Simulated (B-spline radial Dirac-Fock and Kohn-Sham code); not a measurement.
Photoabsorption cross section of Cf by shell

System: the free californium atom, configuration [Rn] 5f8 6d2 7s2 (not the ground configuration).

Input file task.json (cfg lists n, l and occupation; rrms is the nuclear radius in fm):

```json
{"items": [{
  "Z": 98,
  "q": 0,
  "cfg": [[1, 0, 2], [2, 0, 2], [2, 1, 6], [3, 0, 2], [3, 1, 6], [3, 2, 10], [4, 0, 2], [4, 1, 6], [4, 2, 10], [4, 3, 14], [5, 0, 2], [5, 1, 6], [5, 2, 10], [5, 3, 8], [6, 0, 2], [6, 1, 6], [6, 2, 2], [7, 0, 2]],
  "A": 251,
  "rrms": 5.8435,
  "do": ["binding", "quiet", "photo", "scan"],
  "hv": [80, 82.2, 100, 200, 400, 591.0, 824.0, 1190.0, 3750.0, 8047.8, 15000.0, 20400.0, 30000, 80000, 111000.0, 150000]
}]}
```

Launch: `python xray_run.py task.json out`

Method: the independent-particle Dirac-Slater model, thresholds from Dirac-Fock. Computed with a B-spline atomic structure program.

Computed thresholds (eV): K 134951.0, L1 26036.0, L2 25124.1, L3 19922.1, M1 6785.7, M2 6371.5, M3 5143.3, M4 4503.2, M5 4266.4, N1 1838.2, N2 1647.2, N3 1314.0, N4 1013.1, N5 953.3, N6 555.3, N7 539.4, O1 438.5, O2 359.0, O3 275.5, O4 156.3, O5 143.7, O6 17.00, O7 15.17, P1 71.94, P2 45.60, P3 30.95, P4 5.42, P5 4.93, Q1 6.23.

| photon energy (eV) | total (b) | K (%) | L (%) | M (%) | N (%) | O (%) | P (%) | Q (%) |
| --- | --- | --- | --- | --- | --- | --- | --- | --- |
| 80 | 1.920e+07 | – | – | – | – | 88.8 | 11.2 | 0.1 |
| 82.2 | 1.886e+07 | – | – | – | – | 89.5 | 10.4 | 0.1 |
| 100 | 1.429e+07 | – | – | – | – | 92.2 | 7.7 | 0.1 |
| 200 | 1.784e+06 | – | – | – | – | 88.0 | 11.8 | 0.2 |
| 400 | 872300 | – | – | – | – | 91.5 | 8.3 | 0.2 |
| 591 | 1.127e+06 | – | – | – | 34.2 | 61.8 | 3.9 | 0.1 |
| 824 | 3.794e+06 | – | – | – | 86.0 | 13.3 | 0.7 | 0.0 |
| 1190 | 2.469e+06 | – | – | – | 86.9 | 12.4 | 0.7 | 0.0 |
| 3750 | 238400 | – | – | – | 83.6 | 15.2 | 1.2 | 0.0 |
| 8047.8 | 150500 | – | – | 74.6 | 20.5 | 4.4 | 0.5 | 0.0 |
| 15000 | 31270 | – | – | 74.3 | 20.3 | 4.8 | 0.6 | 0.0 |
| 20400 | 32860 | – | 56.8 | 32.1 | 8.7 | 2.1 | 0.3 | 0.0 |
| 30000 | 19710 | – | 73.6 | 19.5 | 5.3 | 1.3 | 0.2 | 0.0 |
| 80000 | 1533 | – | 74.8 | 18.5 | 5.1 | 1.3 | 0.2 | 0.0 |
| 111000 | 640.3 | – | 74.9 | 18.5 | 5.1 | 1.3 | 0.2 | 0.0 |
| 150000 | 1145 | 74.9 | 18.8 | 4.6 | 1.3 | 0.3 | 0.1 | 0.0 |
